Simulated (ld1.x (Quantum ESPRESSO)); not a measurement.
## Pseudopotential generation for Ce: PAW, LDA (PZ), scalar-relativistic.

- Element: Ce (Z = 58)
- Generator: ld1.x (Quantum ESPRESSO) 7.5
- Type: PAW
- Functional: LDA (PZ)
- Relativity: scalar-relativistic
- Frozen core: [Xe]
- Valence charge: 4
- Reference configuration: 4f1 5d1 6s0.5 6p0 (charge +1.5)
- Partial waves: 6s (bound): rcut 3.75, rcutus 4.05 bohr; 6s channel at 0.2 Ry: rcut 3.75, rcutus 4.05 bohr; 6p (bound, empty): rcut 3.15, rcutus 3.70 bohr; 6p channel at -0.1 Ry: rcut 3.15, rcutus 3.70 bohr; 5d (bound): rcut 2.30, rcutus 2.45 bohr; 5d channel at -0.45 Ry: rcut 2.30, rcutus 2.45 bohr; 4f (bound): rcut 1.55, rcutus 1.90 bohr; 4f channel at -0.8 Ry: rcut 1.55, rcutus 1.90 bohr
- Local potential: all-electron potential smoothed inside 4.00 bohr (lloc = -1)
- Core correction: Bessel-smoothed model core inside 1.85 bohr
- Augmentation charge: PSQ, radius 1.20 bohr

All-electron outer shells of the reference configuration (LDA (PZ), scalar-relativistic, ld1.x):

```tsv
shell	level (eV)	outermost node (bohr)	outermost maximum (bohr)
5s	-50.06	0.75	1.37
5p	-32.58	0.81	1.53
4f	-14.95	–	0.71
5d	-11.83	0.92	2.12
6s	-11.35	1.80	3.41
6p	-7.88	2.10	4.17
```

Problem. Does the generator finish with these settings?

Solution. No. ld1.x (Quantum ESPRESSO) 7.5 stopped with "run_pseudo: Errors in PS-KS equation": the pseudo-atom solver did not find the valence states with the expected number of nodes, which is the usual sign of a ghost state. Before that it printed "Warning: n=1, l=0 expected 0 nodes, found 1".

Timing: the run behind this lasted 0.73 s of wall time on one thread (processor not recorded).
